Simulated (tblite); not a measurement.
C₅H₁₂FNSi.
SMILES with atom numbers: `[CH3:1][C@@H:2]1[CH2:3][CH2:4][C@@H:5]1[NH:6][SiH2:7][F:8]` (hydrogens: H9, H10, H11 on C1; H12 on C2; H13, H14 on C3; H15, H16 on C4; H17 on C5; H18 on N6; H19, H20 on Si7)

Cartesian coordinates in Å at the GFN2-xTB level; atoms count from 1:
```
atom  x, y, z in Å
C1    -1.2995   -1.3581   -0.0864
C2    -1.0188    0.0748    0.3322
C3    -1.7733    1.1273   -0.5019
C4    -0.4737    1.4711   -1.2445
C5     0.3189    0.6650   -0.2008
N6     1.3292   -0.2205   -0.7025
Si7    2.6181   -0.8510    0.2286
F8     3.2602    0.4186    0.9784
H9    -0.5804   -2.0368    0.3686
H10   -2.2989   -1.6493    0.2315
H11   -1.2441   -1.4651   -1.1679
H12   -1.1441    0.1671    1.4128
H13   -2.5836    0.7393   -1.1161
H14   -2.1489    1.9544    0.0963
H15   -0.4174    1.0209   -2.2342
H16   -0.2242    2.5262   -1.3241
H17    0.7888    1.3097    0.5426
H18    0.9941   -0.7709   -1.4781
H19    2.2901   -1.7436    1.3382
H20    3.6023   -1.3683   -0.7048
```

All values are computed: GFN2-xTB (tblite) harmonic vibrations without scaling, gas phase. This tight-binding method is rough: wavenumbers can miss measured ones by several per cent, in bad cases by 10 to 20. Modes of hydrogen on silicon can be 10 to 20 % off. One conformer, not necessarily the lowest.

Harmonic wavenumbers (cm⁻¹): 41.6, 61.3, 76.6, 132.9, 218.7, 235.0, 310.6, 354.9, 379.8, 458.1, 525.3, 547.4, 573.0, 695.5, 742.0, 787.8, 797.9, 806.6, 846.7, 916.5, 944.1, 952.5, 1008.1, 1022.6, 1052.7, 1083.5, 1124.9, 1163.0, 1189.8, 1198.4, 1226.0, 1235.3, 1251.6, 1258.0, 1271.2, 1327.9, 1394.3, 1407.1, 1471.9, 1486.8, 1499.6, 1506.1, 2259.1, 2350.0, 2956.3, 2979.6, 2997.0, 3010.2, 3016.9, 3022.4, 3023.9, 3025.3, 3032.0, 3456.8.

A = 3237, B = 949.1, C = 840.1 MHz; mass 133.072 u (most abundant isotopes); point group C1, symmetry number 1.

Problem. Zero-point energy?

Solution. Half the sum of the wavenumbers: 35857 cm⁻¹ = 102.52 kcal/mol.

Problem. Entropy at 400 K, 1 bar (ideal gas, RRHO, classical rotation)?

Solution. Translation 42.06, rotation 30.09, vibration 39.21: S = 111.4 cal/(mol K).

Problem. And Cp and H(400 K) − H(0)?

Solution. Cp = 49.18 cal/(mol K), of which vibrations give 41.24 (their classical limit is 54 R = 107.3); H(400 K) − H(0) = 11.25 kcal/mol without the zero-point energy, 8.07 from vibrations.

Problem. Blend soft modes into free rotors: weight 1/[1 + (100 cm⁻¹/ν̃)⁴] for the oscillator and the rest for a rotor with moment μB/(μ + B), μ = h/(8π²ν), B = 10⁻⁴⁴ kg m². What vibrational entropy results?

Solution. 35.33 cal/(mol K) in place of 39.21, which changes −T·S at 400 K by +1.56 kcal/mol.

Problem. How do the functions run with temperature in this model?

Solution. 
| T (K) | S (cal/(mol K)) | Cp (cal/(mol K)) | H − H(0) (kcal/mol) | G − H(0) (kcal/mol) | ln q(vib) |
| --- | --- | --- | --- | --- | --- |
| 150 | 78.5 | 22.6 | 2.33 | -9.44 | 3.29 |
| 250 | 92.3 | 32.8 | 5.09 | -18.00 | 5.80 |
| 298.15 | 98.6 | 38.2 | 6.80 | -22.59 | 7.01 |
| 600 | 134.7 | 66.2 | 22.90 | -57.94 | 14.67 |
| 900 | 164.9 | 82.3 | 45.38 | -103.03 | 22.06 |

q(vib) and H(0) count from the zero-point level.

Problem. What must be added to the electronic energy to get the Gibbs energy at 400 K and 1 bar?

Solution. ZPE + [H(400 K) − H(0)] − T·S = 102.52 + 11.25 − 44.54 = 69.23 kcal/mol.

Problem. Which modes carry the vibrational entropy at 400 K?

Solution. 41.6 cm⁻¹: 5.76; 61.3 cm⁻¹: 5.00; 76.6 cm⁻¹: 4.56; 132.9 cm⁻¹: 3.47; 218.7 cm⁻¹: 2.51; 235.0 cm⁻¹: 2.38 cal/(mol K); the other 48 give 15.53 together.

Hindered rotation and anharmonicity are outside this model. Other conformers, if any are populated, would add a mixing term that is left out. The structure is chiral; the term R ln 2 for an equal mix with its mirror image is left out.

Hardware: one thread, Arm Neoverse N1 (aarch64), no GPU, on a shared host. Cost: 1.3 s of wall time. The figure is for the frequency step alone.
